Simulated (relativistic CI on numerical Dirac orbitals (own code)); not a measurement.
Level scheme of Mt LXXXVI

Method of calculation: Dirac-Coulomb-Breit CI, orbitals from a KLI potential per configuration, model QED (radiative potential, 1s self-energy scaled to tabulated hydrogen-like ionisation energies), unscaled Slater integrals (own radial code, finite nucleus).

CI space (outside the closed core [Ne]): 3s²3p⁶3d⁶, 3s²3p⁵3d⁷, 3s²3p⁴3d⁸, 3s3p⁶3d⁷, 3p⁶3d⁸, 3s3p⁵3d⁸, 3s²3p⁶3d⁵4s, 3s²3p⁶3d⁵4p, 3s²3p⁴3d⁷4s, 3s²3p⁶3d⁵4d, 3s²3p⁵3d⁶4s, 3s²3p⁶3d⁵4f, 3s²3p⁴3d⁷4p, 3s²3p⁶3d⁴4s², 3s²3p⁵3d⁶4p, 3s²3p⁴3d⁷4d, 3s²3p⁶3d⁴4s4p, 3s3p⁵3d⁷4s, 3s²3p⁶3d⁵5s, 3s²3p⁵3d⁵4s², 3s3p⁶3d⁶4s, 3s²3p⁶3d⁵5p, 3s²3p⁶3d⁵5f, 3p⁶3d⁷4s, 3s3p⁶3d⁶4p, 3s3p⁶3d⁵4s², 3s²3p⁶3d⁵6s, 3p⁶3d⁷4p, 3p⁶3d⁶4s². Levels of other configurations are missing.

The lowest level is 3s²3p⁶3d⁶ ³F4, with 43 % of that term; Hund's rules for 3s²3p⁶3d⁶ give ⁵D with J = 4, of which the calculation keeps J, while another term leads.

| No. | Configuration | Term | J | E (eV) | % | Next component (%) | Landé g | jj configuration (%) |
| --- | --- | --- | --- | --- | --- | --- | --- | --- |
| 1 | 3s²3p⁶3d⁶ | ³F | 4 | 0.00 | 43 | 22 ⁵D | 1.184 | 3d5/2^2 (100) |
| 2 | 3s²3p⁶3d⁶ | ³P | 2 | 15.33 | 34 | 23 ³D | 1.193 | 3d5/2^2 (100) |
| 3 | 3s²3p⁶3d⁶ | ³P | 0 | 51.28 | 60 | 32 ¹S |  | 3d5/2^2 (99) |
| 4 | 3s²3p⁶3d⁶ | ⁵D | 4 | 423.10 | 47 | 23 ³H | 1.168 | 3d3/2^3 3d5/2^3 (100) |
| 5 | 3s²3p⁶3d⁶ | ⁵D | 3 | 424.40 | 50 | 32 ³F | 1.271 | 3d3/2^3 3d5/2^3 (100) |
| 6 | 3s²3p⁶3d⁶ | ³H | 6 | 432.01 | 62 | 38 ¹I | 1.074 | 3d3/2^3 3d5/2^3 (100) |
| 7 | 3s²3p⁶3d⁶ | ⁵D | 1 | 433.75 | 38 | 32 ³P | 1.167 | 3d3/2^3 3d5/2^3 (100) |
| 8 | 3s²3p⁶3d⁶ | ³G | 5 | 433.90 | 63 | 37 ³H | 1.111 | 3d3/2^3 3d5/2^3 (100) |
| 9 | 3s²3p⁶3d⁶ | ³F | 2 | 449.02 | 46 | 29 ³P | 0.999 | 3d3/2^3 3d5/2^3 (100) |
| 10 | 3s²3p⁶3d⁶ | ³D | 3 | 451.01 | 35 | 24 ¹F | 1.056 | 3d3/2^3 3d5/2^3 (100) |
| 11 | 3s²3p⁶3d⁶ | ³P | 0 | 464.96 | 50 | 45 ¹S |  | 3d3/2^3 3d5/2^3 (99) |
| 12 | 3s²3p⁶3d⁶ | ¹G | 4 | 474.92 | 52 | 25 ³F | 1.035 | 3d3/2^3 3d5/2^3 (100) |
| 13 | 3s²3p⁶3d⁶ | ³F | 3 | 478.69 | 60 | 35 ¹F | 1.039 | 3d3/2^3 3d5/2^3 (100) |
| 14 | 3s²3p⁶3d⁶ | ³P | 1 | 479.78 | 77 | 19 ³D | 1.288 | 3d3/2^3 3d5/2^3 (100) |
| 15 | 3s²3p⁶3d⁶ | ¹D | 2 | 480.30 | 34 | 26 ³P | 1.099 | 3d3/2^3 3d5/2^3 (99) |
| 16 | 3s²3p⁶3d⁶ | ⁵D | 2 | 856.14 | 66 | 19 ³P | 1.385 | 3d3/2^2 3d5/2^4 (100) |
| 17 | 3s²3p⁶3d⁶ | ⁵D | 0 | 860.29 | 68 | 29 ¹S |  | 3d3/2^2 3d5/2^4 (100) |
| 18 | 3s²3p⁶3d⁶ | ³H | 4 | 861.89 | 42 | 32 ³F | 1.092 | 3d3/2^2 3d5/2^4 (100) |
| 19 | 3s²3p⁶3d⁶ | ³H | 5 | 867.63 | 63 | 37 ³G | 1.066 | 3d3/2^2 3d5/2^4 (100) |
| 20 | 3s²3p⁶3d⁶ | ⁵D | 3 | 867.83 | 40 | 18 ³G | 1.187 | 3d3/2^2 3d5/2^4 (100) |
| 21 | 3s²3p⁶3d⁶ | ¹I | 6 | 870.12 | 62 | 38 ³H | 1.035 | 3d3/2^2 3d5/2^4 (100) |
| 22 | 3s²3p⁶3d⁶ | ³F | 3 | 882.18 | 42 | 34 ³G | 0.978 | 3d3/2^2 3d5/2^4 (100) |
| 23 | 3s²3p⁶3d⁶ | ³D | 1 | 884.52 | 51 | 36 ³P | 0.960 | 3d3/2^2 3d5/2^4 (100) |
| 24 | 3s²3p⁶3d⁶ | ¹G | 4 | 884.77 | 47 | 42 ³G | 1.015 | 3d3/2^2 3d5/2^4 (100) |
| 25 | 3s²3p⁶3d⁶ | ³F | 2 | 889.64 | 35 | 30 ³P | 1.032 | 3d3/2^2 3d5/2^4 (100) |
| 26 | 3s²3p⁶3d⁶ | ³F | 2 | 911.12 | 62 | 23 ³P | 0.893 | 3d3/2^2 3d5/2^4 (100) |
| 27 | 3s²3p⁶3d⁶ | ³F | 4 | 918.87 | 63 | 32 ¹G | 1.140 | 3d3/2^2 3d5/2^4 (100) |
| 28 | 3s²3p⁶3d⁶ | ¹D | 2 | 946.86 | 68 | 15 ³P | 1.031 | 3d3/2^2 3d5/2^4 (100) |
| 29 | 3s²3p⁵3d⁷ | ⁵G° | 6 | 970.38 | 53 | 40 ³H° | 1.217 | 3p3/2^3 3d5/2^3 (100) |
| 30 | 3s²3p⁶3d⁶ | ¹S | 0 | 979.44 | 74 | 25 ³P |  | 3d3/2^2 3d5/2^4 (99) |
| 31 | 3s²3p⁵3d⁷ | ³G° | 5 | 987.44 | 46 | 34 ⁵F° | 1.197 | 3p3/2^3 3d5/2^3 (100) |
| 32 | 3s²3p⁵3d⁷ | ³P° | 0 | 991.30 | 61 | 33 ¹S° |  | 3p3/2^3 3d5/2^3 (100) |
| 33 | 3s²3p⁵3d⁷ | ³D° | 3 | 992.70 | 49 | 18 ³F° | 1.208 | 3p3/2^3 3d5/2^3 (100) |
| 34 | 3s²3p⁵3d⁷ | ³P° | 2 | 1017.02 | 34 | 27 ¹D° | 1.233 | 3p3/2^3 3d5/2^3 (100) |
| 35 | 3s²3p⁵3d⁷ | ³F° | 4 | 1017.85 | 56 | 21 ⁵D° | 1.229 | 3p3/2^3 3d5/2^3 (99) |
| 36 | 3s²3p⁵3d⁷ | ³P° | 2 | 1037.19 | 34 | 23 ¹D° | 1.194 | 3p3/2^3 3d5/2^3 (100) |
| 37 | 3s²3p⁵3d⁷ | ³F° | 4 | 1045.44 | 43 | 19 ⁵D° | 1.179 | 3p3/2^3 3d5/2^3 (100) |
| 38 | 3s²3p⁵3d⁷ | ³D° | 3 | 1049.42 | 50 | 16 ¹F° | 1.193 | 3p3/2^3 3d5/2^3 (100) |
| 39 | 3s²3p⁵3d⁷ | ³D° | 3 | 1067.43 | 40 | 19 ¹F° | 1.212 | 3p3/2^3 3d5/2^3 (99) |
| 40 | 3s²3p⁵3d⁷ | ¹P° | 1 | 1070.38 | 30 | 25 ³D° | 1.200 | 3p3/2^3 3d5/2^3 (100) |
| 41 | 3s²3p⁵3d⁷ | ³P° | 1 | 1092.51 | 33 | 29 ¹P° | 1.128 | 3p3/2^3 3d5/2^3 (99) |
| 42 | 3s²3p⁶3d⁶ | ³P | 1 | 1298.24 | 54 | 46 ⁵D | 1.475 | 3d3/2 3d5/2^5 (100) |
| 43 | 3s²3p⁶3d⁶ | ¹G | 4 | 1314.10 | 31 | 25 ³F | 1.017 | 3d3/2 3d5/2^5 (100) |
| 44 | 3s²3p⁶3d⁶ | ¹D | 2 | 1325.74 | 25 | 24 ³P | 1.140 | 3d3/2 3d5/2^5 (100) |
| 45 | 3s²3p⁶3d⁶ | ³F | 3 | 1329.85 | 35 | 21 ¹F | 1.049 | 3d3/2 3d5/2^5 (100) |

Energies count from the lowest computed level; ° marks odd parity. Filled j subshells are mostly left out of the jj labels.

The mean weight of the leading LS term, summed over parents, in these 45 levels is 49 %, and that of the leading jj configuration (from the same eigenvectors) 100 %, so jj coupling describes them better and the LS labels are nominal.

At this charge energies of transitions that change n are usually good to better than 1 %, and those within a shell (Δn = 0) to a few per cent.

LS names give the leading component of a level, which can be under half, so a name can repeat, a term be missing and a line seem to break the LS rules.

Timing: the calculation behind this took 19 s of wall time on one thread (processor not recorded).
